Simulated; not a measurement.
Basis sets compared for the cluster Si2C2 (the lowest singlet isomer of a short search). The state is a singlet with charge 0. Geometry PBE-D4/def2-TZVP. The program on 4 threads of Arm Neoverse V2 on a shared host; times are rough, and most runs start from earlier orbitals.

```xyz
4

Si    1.344   -0.739    0.727
Si   -1.344    0.740   -0.726
C     0.404    0.579   -0.158
C    -0.404   -0.579    0.157
```

The structure comes from a short search, and lower isomers may exist.

Binding counts from free atoms (Si triplet, C triplet) in the same basis, without a counterpoise term.

```csv
level,functions,energy (Eh),HOMO (eV),LUMO (eV),binding per atom (eV),wall time
PBE-D4/def2-SVP,64,-654.4124,-5.86,-3.95,4.50,0.3 s
PBE-D4/def2-TZVP,136,-654.6994,-5.91,-3.92,4.50,0.6 s
r2SCAN-D4/def2-TZVP,136,-654.9783,-6.16,-3.83,4.29,1.4 s
PBE0-D4/def2-SVP,64,-654.4613,-7.08,-3.15,4.33,0.4 s
PBE0-D4/def2-TZVP,136,-654.7476,-7.10,-3.10,4.34,0.75 s
```

**Question.** Estimate the rows for PBE-D4/def2-TZVPD, r2SCAN-D4/def2-TZVPD, PBE0-D4/def2-TZVPD.

**Answer.** 
```json
{"level": "PBE-D4/def2-TZVPD", "functions": "160", "energy (Eh)": "-654.7001", "HOMO (eV)": "-5.93", "LUMO (eV)": "-3.93", "binding per atom (eV)": "4.50", "wall time": "0.85 s"}
{"level": "r2SCAN-D4/def2-TZVPD", "functions": "160", "energy (Eh)": "-654.9787", "HOMO (eV)": "-6.17", "LUMO (eV)": "-3.84", "binding per atom (eV)": "4.29", "wall time": "1.6 s"}
{"level": "PBE0-D4/def2-TZVPD", "functions": "160", "energy (Eh)": "-654.7481", "HOMO (eV)": "-7.11", "LUMO (eV)": "-3.11", "binding per atom (eV)": "4.34", "wall time": "1 s"}
```
